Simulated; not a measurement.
Kinetic energies: the exact non-interacting value of the Kohn-Sham orbitals and orbital-free approximations, as 100 (|E| - |E exact|)/|E exact|, negative where the magnitude is too small. Species: O5+ [He] 2s1; Te+ [Kr] 4d10 5s2 5p3; Sn4+ [Kr] 4d10. All-electron calculation, non-relativistic Kohn-Sham, PBE, spin-polarised, spherical densities, point nucleus. Program: a radial shooting solver on a logarithmic mesh with Libxc functionals. Every spin shell is full or empty, so the densities are truly spherical. Functionals are evaluated on that one density, not self-consistently.

| functional | O5+ | Te+ | Sn4+ |
|---|---|---|---|
| exact (hartree) | 64.1063 | 6611.02 | 6019.26 |
| Thomas-Fermi | -9.93 | -5.23 | -5.29 |
| TF + vW/9 | +0.50 | -0.67 | -0.67 |
| LC94 | +0.31 | +0.07 | +0.08 |
| revAPBEK | +1.09 | +0.29 | +0.31 |
| Perdew 92 | +0.52 | -0.67 | -0.66 |
| Thakkar | +0.51 | -0.58 | -0.56 |
| PG1 | +48.15 | +14.84 | +15.11 |
| DePristo-Kress | -0.11 | -0.10 | -0.09 |
| Ernzerhof | +3.30 | -0.40 | -0.39 |

Cost: 3 timed runs behind this took 0.09 to 0.25 s of wall time each, on one thread (processor not recorded).
